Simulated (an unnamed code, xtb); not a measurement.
PBE against PBE0 for CH9NSi2 (SMILES CN[SiH2][SiH3]), multiplicity 1. Each level is taken at its own relaxed geometries (xtb for GFN2-xTB; the unnamed code for the rest; where no basis is named, def2-TZVP; DFT functionals carry a dispersion term only where D3 is named).

The structure compared is the lowest at PBE0 among those that both levels reach and that pass the checks made (modes over 15 cm⁻¹, clear bonding, no singlet with degenerate open orbitals and, where defined, T1 under 0.022 for singlets or 0.03 for open shells and <S²> within 0.1 of the pure value). Its geometry at PBE0:

```xyz
13

C     -1.6049     1.0489    -0.2800
N     -1.2656    -0.3572    -0.2408
Si     0.0860    -0.9986     0.6096
Si     2.0997    -0.1019    -0.1984
H     -2.1636     1.2908    -1.1887
H     -2.1963     1.3835     0.5825
H     -0.6909     1.6485    -0.2988
H     -2.0599    -0.9656    -0.3602
H      0.0596    -2.4714     0.3930
H      0.0607    -0.7682     2.0909
H      3.2386    -0.6462     0.5926
H      2.1276     1.3827    -0.0709
H      2.3091    -0.4454    -1.6312
```
Charge 0, spin multiplicity 1.

| quantity | GFN2-xTB | PBE | PBE0 | PBE − PBE0 |
|---|---|---|---|---|
| lost C–H, C–H, C–H, N–Si …; formed C–Si, C–H, N–H, N–H … (bonds: 1 C–H, 1 C–N, 1 C–Si, 3 H–N, 5 H–Si, 1 Si–Si) (C1) above CN[SiH2][SiH3] (C1) (kcal/mol) | 87.2 | 61.2 | 63.7 | -2.5 |
| [SiH3]CN[SiH3] (C1) above CN[SiH2][SiH3] (C1) (kcal/mol) | -5.3 | 6.6 | 6.0 | +0.6 |
| mean C–H bond (Å) | 1.093 | 1.103 | 1.095 | +0.008 |
| mean N–C bond (Å) | 1.442 | 1.459 | 1.447 | +0.012 |
| mean N–H bond (Å) | 1.009 | 1.017 | 1.008 | +0.009 |
| mean N–Si bond (Å) | 1.724 | 1.736 | 1.721 | +0.015 |
| mean Si–H bond (Å) | 1.470 | 1.501 | 1.491 | +0.009 |
| mean Si–Si bond (Å) | 2.304 | 2.356 | 2.348 | +0.009 |
| highest mode (cm⁻¹) | 3435 | 3500 | 3624 | -124 |
| harmonic zero-point energy (kcal/mol) | 58.38 | 58.28 | 60.19 | -1.90 |

Energy differences are electronic, without zero-point terms. The ab initio and DFT runs are restricted. Only some starts were tried; other isomers or loose complexes may lie lower. Modes are matched by rank, not by symmetry. 

PBE0 is itself an approximate functional, so these are differences between two approximations. Differences are taken before rounding.
Bonds are judged by distance (1.2 times the sum of covalent radii, 1.32 for bridging hydrogen, 1.5 where pieces are held stiffly; atoms across a flat four-ring of two O, N, S or halogen bridges, and doubly bridged s-block atoms, are not joined).
